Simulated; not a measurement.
P4+, 11 electrons, occupied as [Ne] 3p1 (not the ground configuration).

Calculated with a radial shooting solver on a logarithmic mesh with Libxc functionals: non-relativistic Kohn-Sham, HCTH/407, spin-polarised, spherical densities, point nucleus; open shells are filled with parallel spins first.

Energy parts (hartree):
| part | energy |
|---|---|
| total | -336.77103 |
| kinetic | 336.24012 |
| electron-nucleus | -778.53428 |
| Hartree | 127.24664 |
| exchange-correlation | -21.72351 |

Orbitals (lengths in bohr, moments of r in powers of bohr; <r^-3> diverges for s and p1/2):
orbital  occ.  eigenvalue (hartree)    <r^2>  <r^-3>      <r^4>
1s up       1             -78.50514  0.01456       -  0.0005472
1s down     1             -78.49713  0.01456       -  0.0005470
2s up       1              -8.51513   0.3182       -     0.1834
2s down     1              -8.50923   0.3187       -     0.1838
2p up       3              -6.74322   0.2869   63.87     0.1769
2p down     3              -6.73353   0.2876   63.70     0.1768
3p up       1              -1.80358    3.416   7.344      18.18
3p down     0              -1.39317    2.093   13.25      6.537

The highest occupied level is 3p up at -49.078 eV. The spin density at the nucleus is -0.0209 e/bohr^3 (1s -0.1794, 2s 0.1585), a Fermi contact field of -1.1 T. The electron density at the nucleus is 2170 e/bohr^3. Spin moment in Bohr magnetons: 1.

The calculation behind this took 0.13 s on one thread of Arm Neoverse N1. The host was shared with other jobs.
